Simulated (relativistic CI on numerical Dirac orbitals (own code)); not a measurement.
## Level scheme of Hs⁵⁺

These numbers are calculated, not measured: Dirac-Coulomb-Breit CI, orbitals from a KLI potential per configuration, model QED, valence Slater integrals scaled by 0.85, P86 correlation energy added to each configuration (own radial code, finite nucleus).

CI space (outside the closed core [Xe] 4f14 5d10 5f14): 6s2.6p6.6d3, 6s2.6p6.6d2.7s, 6s2.6p6.6d2.7p, 6s2.6p6.6d2.6f, 6s2.6p6.6d.7s.7p, 6s2.6p6.6d2.6g, 6s2.6p6.6d2.8s, 6s2.6p6.6d2.7d, 6s2.6p5.6d4, 6s2.6p6.6d2.8p, 6s2.6p6.6d.6f.7s, 6s2.6p6.6d2.7f, 6s2.6p6.6d2.9s, 6s2.6p6.6d2.8d, 6s2.6p6.6d2.5g, 6s2.6p6.6d2.9p, 6s2.6p5.6d3.6f, 6s2.6p6.6d.5g.6f, 6s2.6p5.6d3.7s, 6s2.6p6.6d.6f.6g, 6s2.6p5.6d3.6g, 6s.6p6.6d4, 6s2.6p6.6d.5g.7p, 6s2.6p5.6d3.7p, 6s2.6p6.6d.7s2, 6s2.6p6.7s2.7p, 6s2.6p6.6f.7s2, 6s2.6p6.6g.7s2, 6s2.6p6.7s2.8s, 6s2.6p6.7s2.7d, 6s2.6p6.6d.6f2, 6s2.6p6.6f2.7s, 6s2.6p6.6f2.7p, 6s2.6p6.6f3, 6s2.6p6.6f2.6g, 6s2.6p6.6f2.8s, 6s2.6p6.6f2.7d, 6s2.6p6.6d.7p2, 6s2.6p6.7s.7p2, 6s2.6p6.7p3, 6s2.6p6.6f.7p2, 6s2.6p6.6g.7p2, 6s2.6p6.7p2.8s, 6s2.6p6.7p2.7d, 6s2.6p6.6d.5g2, 6s2.6p6.5g2.7s, 6s2.6p6.5g2.7p, 6s2.6p6.5g2.6f, 6s2.6p6.5g2.6g, 6s2.6p6.5g2.8s, 6s2.6p6.5g2.7d, 6s2.6p6.6d.6g2, 6s2.6p6.6g2.7s, 6s2.6p6.6g2.7p, 6s2.6p6.6f.6g2, 6s2.6p6.6g3, 6s2.6p6.6g2.8s, 6s2.6p6.6g2.7d, 6s2.6p6.6d.5g.7s, 6s2.6p6.5g.7s2, 6s2.6p6.5g.7s.7p, 6s2.6p6.5g.6f.7s, 6s2.6p6.5g.6g.7s, 6s2.6p6.5g.7s.8s, 6s2.6p6.5g.7s.7d, 6s2.6p6.6d.6f.7p, 6s2.6p6.6f.7s.7p, 6s2.6p6.6f.6g.7p, 6s2.6p6.6f.7p.8s, 6s2.6p6.6f.7p.7d, 6s2.6p6.6d.6g.7s, 6s2.6p6.6g.7s.7p, 6s2.6p6.6f.6g.7s, 6s2.6p6.6g.7s.8s, 6s2.6p6.6g.7s.7d. Double excitations out of closed p, d and f shells are left out; levels of such configurations are missing from the list, as are those of other unlisted configurations, and high levels can miss mixing partners. These lack a partner that the ground configuration has and come out too high: 6s2.6p6.6d2.8p, 6s2.6p6.6d2.7f, 6s2.6p6.6d2.9s, 6s2.6p6.6d2.8d, 6s2.6p6.6d2.5g.

The lowest level is 6s2.6p6.6d3 4F_3/2, with 60 % of that term; Hund's rules for 6s2.6p6.6d3 give 4F with J = 3/2, in agreement.

| No. | Configuration | Term | J | E (cm⁻¹) | % | Next component (%) | Landé g | Lifetime (s) |
| --- | --- | --- | --- | --- | --- | --- | --- | --- |
| 1 | 6s2.6p6.6d3 | 4F | 3/2 | 0.0 | 60 | 28 2D | 0.618 |  |
| 2 | 6s2.6p6.6d3 | 4F | 5/2 | 13888.0 | 88 | 10 2D | 1.048 | 1.26e-02 |
| 3 | 6s2.6p6.6d3 | 4P | 3/2 | 18621.4 | 36 | 33 2P | 1.232 | 1.38e-02 |
| 4 | 6s2.6p6.6d3 | 4F | 7/2 | 20254.3 | 55 | 35 2G | 1.104 | 1.72e-01 |
| 5 | 6s2.6p6.6d3 | 4P | 1/2 | 21492.8 | 52 | 44 2P | 1.717 | 3.72e-02 |
| 6 | 6s2.6p6.6d3 | 2G | 9/2 | 22127.4 | 43 | 32 2H | 1.097 | 1.43e+01 |
| 7 | 6s2.6p6.6d3 | 4P | 5/2 | 34498.8 | 65 | 19 2D | 1.416 | 2.17e-02 |
| 8 | 6s2.6p6.6d3 | 2G | 7/2 | 35018.4 | 52 | 43 4F | 1.047 | 5.30e-03 |
| 9 | 6s2.6p6.6d3 | 4F | 9/2 | 37709.9 | 52 | 47 2H | 1.132 | 9.16e-03 |
| 10 | 6s2.6p6.6d3 | 4P | 3/2 | 39748.7 | 42 | 33 2D | 1.152 | 4.24e-03 |
| 11 | 6s2.6p6.6d3 | 4P | 1/2 | 39834.6 | 47 | 45 2P | 1.624 | 7.43e-03 |
| 12 | 6s2.6p6.6d3 | 2D | 5/2 | 44852.5 | 37 | 13 4P | 1.155 | 1.49e-02 |
| 13 | 6s2.6p6.6d3 | 2H | 11/2 | 45373.3 | 99 |  | 1.091 | 1.88e-02 |
| 14 | 6s2.6p6.6d3 | 2D | 5/2 | 46656.3 | 43 | 36 2F | 1.090 | 8.80e-03 |
| 15 | 6s2.6p6.6d2.7s | 4F | 3/2 | 47764.9 | 81 | 9 2D | 0.521 | 9.93e-03 |
| 16 | 6s2.6p6.6d3 | 2F | 7/2 | 50319.5 | 82 | 9 2G | 1.118 | 1.36e-02 |
| 17 | 6s2.6p6.6d2.7s | 4F | 5/2 | 54499.8 | 60 | 14 6s2.6p6.6d3 2F | 1.049 | 6.90e-03 |
| 18 | 6s2.6p6.6d3 | 2P | 3/2 | 56086.0 | 41 | 34 2D | 1.140 | 4.67e-03 |
| 19 | 6s2.6p6.6d3 | 2G | 9/2 | 57121.2 | 52 | 24 4F | 1.126 | 4.08e-03 |
| 20 | 6s2.6p6.6d2.7s | 4P | 1/2 | 64180.1 | 81 | 14 2S | 2.489 | 3.24e-03 |
| 21 | 6s2.6p6.6d2.7s | 4F | 7/2 | 65507.0 | 93 | 4 2F | 1.228 | 4.48e-03 |
| 22 | 6s2.6p6.6d3 | 2D | 3/2 | 70882.6 | 85 | 4 2P | 0.880 | 3.86e-03 |
| 23 | 6s2.6p6.6d2.7s | 4P | 5/2 | 71597.1 | 35 | 26 2D | 1.257 | 3.25e-03 |
| 24 | 6s2.6p6.6d3 | 2D | 5/2 | 72705.4 | 48 | 30 6s2.6p6.6d2.7s 2F | 1.117 | 2.51e-03 |
| 25 | 6s2.6p6.6d2.7s | 4P | 3/2 | 73693.6 | 85 | 8 2D | 1.592 | 3.45e-03 |
| 26 | 6s2.6p6.6d2.7s | 4F | 9/2 | 74510.6 | 71 | 25 2G | 1.270 | 4.85e-03 |
| 27 | 6s2.6p6.6d2.7s | 2F | 5/2 | 80534.7 | 32 | 28 4P | 1.151 | 1.99e-03 |
| 28 | 6s2.6p6.6d2.7s | 2D | 3/2 | 81987.0 | 55 | 18 2P | 0.969 | 2.25e-03 |
| 29 | 6s2.6p6.6d2.7s | 2G | 7/2 | 83181.7 | 68 | 26 2F | 0.964 | 3.39e-03 |
| 30 | 6s2.6p6.6d2.7s | 2P | 1/2 | 90030.9 | 74 | 10 4P | 0.972 | 2.05e-03 |
| 31 | 6s2.6p6.6d2.7s | 2G | 9/2 | 92014.3 | 70 | 28 4F | 1.173 | 2.46e-03 |
| 32 | 6s2.6p6.6d2.7s | 2D | 5/2 | 96272.7 | 52 | 31 4P | 1.289 | 1.96e-03 |
| 33 | 6s2.6p6.6d2.7s | 2F | 7/2 | 99163.6 | 63 | 28 2G | 1.077 | 1.61e-03 |
| 34 | 6s2.6p6.6d2.7s | 2P | 3/2 | 106424.9 | 66 | 14 2D | 1.212 | 1.55e-03 |
| 35 | 6s2.6p6.6d2.7s | 2S | 1/2 | 116143.0 | 77 | 13 2P | 1.873 | 1.25e-03 |
| 36 | 6s2.6p6.6d.7s2 | 2D | 3/2 | 118292.4 | 85 | 7 6s2.6p6.6d2.7s 2D | 0.813 | 1.17e-03 |
| 37 | 6s2.6p6.6d2.7p | 4G° | 5/2 | 121169.2 | 54 | 35 2F° | 0.736 | 6.55e-10 |
| 38 | 6s2.6p6.6d2.7p | 2D° | 3/2 | 129431.9 | 39 | 38 4F° | 0.739 | 2.31e-10 |
| 39 | 6s2.6p6.6d.7s2 | 2D | 5/2 | 137216.9 | 94 | 2 6s2.6p6.6d3 2D | 1.200 | 5.51e-04 |
| 40 | 6s2.6p6.6d2.7p | 4D° | 1/2 | 139565.5 | 44 | 33 2P° | 0.677 | 2.54e-10 |
| 41 | 6s2.6p6.6d2.7p | 4G° | 7/2 | 143200.1 | 61 | 14 2G° | 1.021 | 3.80e-10 |
| 42 | 6s2.6p6.6d2.7p | 4F° | 5/2 | 143982.7 | 34 | 25 2D° | 1.083 | 2.82e-10 |
| 43 | 6s2.6p6.6d2.7p | 2D° | 3/2 | 149108.9 | 31 | 24 4D° | 1.183 | 2.82e-10 |
| 44 | 6s2.6p6.6d2.7p | 4P° | 1/2 | 151406.7 | 42 | 29 4D° | 1.704 | 2.59e-10 |
| 45 | 6s2.6p6.6d2.7p | 2G° | 9/2 | 152482.4 | 36 | 34 2H° | 1.078 | 3.10e-10 |

Energies count from the lowest computed level; ° marks odd parity; lifetimes are radiative, by E1, M1, E2 decay to levels of this space only.

The mean weight of the leading LS term, summed over parents, in these 45 levels is 59 %, and that of the leading jj configuration (from the same eigenvectors) 82 %, so jj coupling describes them better and the LS labels are nominal.

At this charge configurations can still be misplaced by up to about 7 % of their energy. Levels and lines within the n = 5 or 6 shells can be off by up to 10 % or somewhat more, and those that change n by about 2 %, since core polarisation is missing.

LS names give the leading component of a level, which can be under half, so a name can repeat, a term be missing and a line seem to break the LS rules.

Run time: the calculation behind this took 28 s of wall time on one thread of Arm Neoverse N1. The host was shared with other jobs, which can slow a run.
